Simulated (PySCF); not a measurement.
C2H6Al2Cl4, singlet, geometry from GFN2-xTB (such geometries of metal compounds can be far from the true shape); PBE/STO-3G in PySCF.

Input for PySCF:
```python
from pyscf import gto, scf, dft

mol = gto.Mole()
mol.atom = '''
    Al    1.28354974   -0.00405151   -0.04293520
    Al   -1.28327650    0.00430630   -0.05042458
    C     0.00687997    1.75758629   -0.39657645
    H     0.87197614    2.30426671    0.01970951
    H    -0.85705231    2.30989658    0.01466463
    H     0.01070645    1.96950739   -1.47152813
    Cl    1.90567531   -0.01135752    1.88696771
    Cl    2.56716234   -0.00392659   -1.61095405
    C    -0.00453054   -1.75539543   -0.40619720
    H    -0.87203976   -2.30432603    0.00202799
    H     0.85698869   -2.30995590    0.00707288
    H    -0.00206167   -1.96144605   -1.48229355
    Cl   -1.91668763    0.00108843    1.87581498
    Cl   -2.55768920    0.01276038   -1.62590713
'''
mol.basis = 'sto-3g'
mol.verbose = 4
mol.build()

mf = dft.RKS(mol)
mf.xc = 'pbe'
mf.diis = False
mf.max_cycle = 100
mf.kernel()
```

### Question
Predict the main parts of the log of this PySCF run.

### Answer

```
PySCF version 2.14.0

[INPUT] verbose = 4
[INPUT] num. atoms = 14
[INPUT] num. electrons = 112
[INPUT] charge = 0
[INPUT] spin (= nelec alpha-beta = 2S) = 0
[INPUT] symmetry False subgroup None
[INPUT] Mole.unit = angstrom
[INPUT] Symbol           X                Y                Z      unit          X                Y                Z       unit  Magmom
[...]
nuclear repulsion = 915.74123631434
number of shells = 42
number of NR pGTOs = 210
number of NR cGTOs = 70
basis = sto-3g
ecp = {}

******** <class 'pyscf.dft.rks.RKS'> ********
method = RKS
initial guess = minao
damping factor = 0
level_shift factor = 0
DIIS disabled
SCF conv_tol = 1e-09
SCF conv_tol_grad = None
SCF max_cycles = 100
direct_scf = True
direct_scf_tol = 1e-13
XC library pyscf.dft.libxc version 7.1.2
    S. Lehtola, C. Steigemann, M. J. T. Oliveira, and M. A. L. Marques,  SoftwareX 7, 1–5 (2018)
XC functionals = pbe
    J. P. Perdew, K. Burke, and M. Ernzerhof,  Phys. Rev. Lett. 77, 3865 (1996)
    J. P. Perdew, K. Burke, and M. Ernzerhof,  Phys. Rev. Lett. 78, 1396 (1997)
    J. P. Perdew, K. Burke, and M. Ernzerhof,  Phys. Rev. Lett. 77, 3865 (1996)
    J. P. Perdew, K. Burke, and M. Ernzerhof,  Phys. Rev. Lett. 78, 1396 (1997)
radial grids:
    Treutler-Ahlrichs [JCP 102, 346 (1995); DOI:10.1063/1.469408] (M4) radial grids

becke partition: Becke, JCP 88, 2547 (1988); DOI:10.1063/1.454033
pruning grids: <function nwchem_prune>
grids dens level: 3
symmetrized grids: False
atomic radii adjust function: <function treutler_atomic_radii_adjust>
small_rho_cutoff = 0
Set gradient conv threshold to 3.16228e-05
Initial guess from minao.
tot grids = 200968
init E= -2376.97171293846
[...]
cycle= 1 E= -2377.58322980576  delta_E= -0.612  |g|= 0.682  |ddm|= 4.36
[...]
cycle= 2 E= -2377.50686652826  delta_E= 0.0764  |g|= 0.839  |ddm|= 2.88
[...]
cycle= 3 E= -2377.51339911  delta_E= -0.00653  |g|= 0.815  |ddm|= 3.01
[...]
cycle= 4 E= -2377.3873445074  delta_E= 0.126  |g|= 1.01  |ddm|= 3.27
[...]
cycle= 5 E= -2377.39796974961  delta_E= -0.0106  |g|= 0.987  |ddm|= 3.51
[...]
cycle= 6 E= -2377.21727808516  delta_E= 0.181  |g|= 1.22  |ddm|= 3.81
[...]
cycle= 7 E= -2377.23335386863  delta_E= -0.0161  |g|=  1.2  |ddm|= 4.08
[...]
cycle= 8 E= -2376.98518209048  delta_E= 0.248  |g|= 1.46  |ddm|= 4.39
[...]
cycle= 9 E= -2376.99269585483  delta_E= -0.00751  |g|= 1.46  |ddm|= 4.68
[...]
cycle= 10 E= -2376.66522547041  delta_E= 0.327  |g|= 1.73  |ddm|=    5
[...]
[...]
[...]
cycle= 69 E= -2341.93668417797  delta_E= 10.1  |g|= 4.58  |ddm|= 21.4
[...]
cycle= 70 E= -2352.08417390858  delta_E= -10.1  |g|=  2.2  |ddm|= 21.4
[...]
cycle= 71 E= -2341.93668417797  delta_E= 10.1  |g|= 4.58  |ddm|= 21.4
[...]
cycle= 72 E= -2352.08417390859  delta_E= -10.1  |g|=  2.2  |ddm|= 21.4
[...]
cycle= 73 E= -2341.93668417797  delta_E= 10.1  |g|= 4.58  |ddm|= 21.4
[...]
cycle= 74 E= -2352.08417390858  delta_E= -10.1  |g|=  2.2  |ddm|= 21.4
[...]
cycle= 75 E= -2341.93668417798  delta_E= 10.1  |g|= 4.58  |ddm|= 21.4
[...]
cycle= 76 E= -2352.08417390858  delta_E= -10.1  |g|=  2.2  |ddm|= 21.4
[...]
cycle= 77 E= -2341.93668417797  delta_E= 10.1  |g|= 4.58  |ddm|= 21.4
[...]
cycle= 78 E= -2352.08417390858  delta_E= -10.1  |g|=  2.2  |ddm|= 21.4
[...]
cycle= 79 E= -2341.93668417797  delta_E= 10.1  |g|= 4.58  |ddm|= 21.4
[...]
cycle= 80 E= -2352.08417390858  delta_E= -10.1  |g|=  2.2  |ddm|= 21.4
[...]
cycle= 81 E= -2341.93668417798  delta_E= 10.1  |g|= 4.58  |ddm|= 21.4
[...]
cycle= 82 E= -2352.08417390858  delta_E= -10.1  |g|=  2.2  |ddm|= 21.4
[...]
cycle= 83 E= -2341.93668417797  delta_E= 10.1  |g|= 4.58  |ddm|= 21.4
[...]
cycle= 84 E= -2352.08417390858  delta_E= -10.1  |g|=  2.2  |ddm|= 21.4
[...]
cycle= 85 E= -2341.93668417797  delta_E= 10.1  |g|= 4.58  |ddm|= 21.4
[...]
cycle= 86 E= -2352.08417390858  delta_E= -10.1  |g|=  2.2  |ddm|= 21.4
[...]
cycle= 87 E= -2341.93668417797  delta_E= 10.1  |g|= 4.58  |ddm|= 21.4
[...]
cycle= 88 E= -2352.08417390858  delta_E= -10.1  |g|=  2.2  |ddm|= 21.4
[...]
cycle= 89 E= -2341.93668417798  delta_E= 10.1  |g|= 4.58  |ddm|= 21.4
[...]
cycle= 90 E= -2352.08417390858  delta_E= -10.1  |g|=  2.2  |ddm|= 21.4
[...]
cycle= 91 E= -2341.93668417797  delta_E= 10.1  |g|= 4.58  |ddm|= 21.4
[...]
cycle= 92 E= -2352.08417390858  delta_E= -10.1  |g|=  2.2  |ddm|= 21.4
[...]
cycle= 93 E= -2341.93668417798  delta_E= 10.1  |g|= 4.58  |ddm|= 21.4
[...]
cycle= 94 E= -2352.08417390858  delta_E= -10.1  |g|=  2.2  |ddm|= 21.4
[...]
cycle= 95 E= -2341.93668417797  delta_E= 10.1  |g|= 4.58  |ddm|= 21.4
[...]
cycle= 96 E= -2352.08417390858  delta_E= -10.1  |g|=  2.2  |ddm|= 21.4
[...]
cycle= 97 E= -2341.93668417797  delta_E= 10.1  |g|= 4.58  |ddm|= 21.4
[...]
cycle= 98 E= -2352.08417390858  delta_E= -10.1  |g|=  2.2  |ddm|= 21.4
[...]
cycle= 99 E= -2341.93668417798  delta_E= 10.1  |g|= 4.58  |ddm|= 21.4
[...]
cycle= 100 E= -2352.08417390859  delta_E= -10.1  |g|=  2.2  |ddm|= 21.4
SCF not converged.
SCF energy = -2352.08417390859
```

Convergence was not reached.
